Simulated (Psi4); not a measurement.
Psi4 was given this input:
```
memory 2 GB

molecule {
1 1
  N    -0.00300257   -0.00278217    1.30927041
  C     0.00324592    0.00300766   -1.41538575
  C     0.00158461    1.17076713    0.66910507
  C    -0.00464209   -1.17360018    0.66410906
  C    -0.00155375   -1.19967832   -0.71622101
  C     0.00482705    1.20271135   -0.71110135
  H     0.00572175    0.00530176   -2.49497163
  H     0.00261701    2.07147618    1.26547810
  H    -0.00840101   -2.07683562    1.25663777
  H    -0.00287879   -2.14464987   -1.23615694
  H     0.00852759    2.14988403   -1.22700500
  H    -0.00533904   -0.00494713    2.32808872
}

set basis cc-pvdz

energy('b3lyp')
print_variables()
```

**Question.** What is the computed total energy (B3LYP/cc-pVDZ in Psi4)?

**Answer.** -248.6692 Eh

**Question.** Give the number of basis functions at the level B3LYP/cc-pVDZ.

**Answer.** 114

**Question.** Give the nuclear repulsion energy at the level B3LYP/cc-pVDZ.

**Answer.** 217.2715 Eh
